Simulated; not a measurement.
Input:

Input:
```yaml
crystal:
  periodic: [false, false, false]
  atoms:
    - {symbol: Te, position_ang: [0.02798640, 0.00963093, 0.86948571]}
    - {symbol: Br, position_ang: [0.82451525, -1.70908550, -0.65426019]}
    - {symbol: Br, position_ang: [-0.86609505, 1.69477669, -0.63754715]}
basis:
  gaussian:
    orbitals: def2-TZVPD
hamiltonian:
  xc: {name: B2PLYP}
total_charge: 1
magnetization: {spin_polarized: true, initial_magnetization: 1}
correlation: {electrons: outside_noble_gas}
```

**Question.** Which total energy does the run end on?

**Answer.** -5414.96229 Eh (B2PLYP/def2-TZVPD). The basis has 173 functions.
